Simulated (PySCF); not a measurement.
Intended: CuF, triplet, at the geometry of the source list (the multiplicity is a formal guess), B3LYP/def2-SVP run with PySCF.

Input for PySCF:
```python
from pyscf import gto, scf, dft

mol = gto.M(
    atom='''
Cu   -0.86436073   -0.71280469   -1.16766177
F     0.86436073    0.71280469    1.16766177
''',
    basis='def2-svp',
    charge=0,
    spin=2,
    verbose=4,
)

mf = dft.UKS(mol)
mf.xc = 'b3lyp'
mf.kernel()
mf.analyze()
```

What the program printed (banner, timings and long lists left out):

```
spin_pop of  0 Cu 3pz      -0.00001
spin_pop of  0 Cu 4px       0.00040
spin_pop of  0 Cu 4py       0.00026
spin_pop of  0 Cu 4pz       0.00083
spin_pop of  0 Cu 3dxy      0.06512
spin_pop of  0 Cu 3dyz      0.01571
spin_pop of  0 Cu 3dz^2     0.06278
spin_pop of  0 Cu 3dxz      0.13681
spin_pop of  0 Cu 3dx2-y2    0.01160
spin_pop of  0 Cu 4dxy      0.00006
spin_pop of  0 Cu 4dyz      0.00009
spin_pop of  0 Cu 4dz^2     0.00005
spin_pop of  0 Cu 4dxz     -0.00000
spin_pop of  0 Cu 4dx2-y2    0.00011
spin_pop of  0 Cu 4f-3      0.00000
spin_pop of  0 Cu 4f-2      0.00000
spin_pop of  0 Cu 4f-1     -0.00000
spin_pop of  0 Cu 4f+0      0.00000
spin_pop of  0 Cu 4f+1      0.00000
spin_pop of  0 Cu 4f+2      0.00000
spin_pop of  0 Cu 4f+3      0.00000
spin_pop of  1 F 1s       -0.00000
spin_pop of  1 F 2s        0.00173
spin_pop of  1 F 3s       -0.00041
spin_pop of  1 F 2px       0.47679
spin_pop of  1 F 2py       0.17032
spin_pop of  1 F 2pz       0.07086
spin_pop of  1 F 3px      -0.00001
spin_pop of  1 F 3py      -0.00000
spin_pop of  1 F 3pz      -0.00000
spin_pop of  1 F 3dxy      0.00007
spin_pop of  1 F 3dyz      0.00001
spin_pop of  1 F 3dz^2     0.00002
spin_pop of  1 F 3dxz      0.00003
spin_pop of  1 F 3dx2-y2    0.00002
 ** Mulliken Spin Density (per atom)  **
spin density of  0 Cu =      1.28057
spin density of  1 F =      0.71943
 ** Mulliken pop alpha/beta on meta-lowdin orthogonal AOs **
 ** Mulliken pop       alpha | beta **
In total            20.00000 | 18.00000
 ** Mulliken atomic charges   ( Nelec_alpha | Nelec_beta ) **
charge of  0Cu =      0.27608  (    15.00225     13.72168 )
charge of  1F =     -0.27608  (     4.99775      4.27832 )
Dipole moment(X, Y, Z, Debye): -2.08309, -1.71607, -2.81666
```

Q: Why isn't this the intended calculation, and what should change?

A: Coordinates in bohr were typed where the program reads ångström. The run doesn't converge: `SCF not converged.`. Mend: convert the coordinates to ångström or declare the unit.
```diff
     atom='''
-Cu   -0.86436073   -0.71280469   -1.16766177
-F     0.86436073    0.71280469    1.16766177
+Cu   -0.457400   -0.377200   -0.617900
+F     0.457400    0.377200    0.617900
 ''',
```
The mended run converges to -1739.99522 Eh.
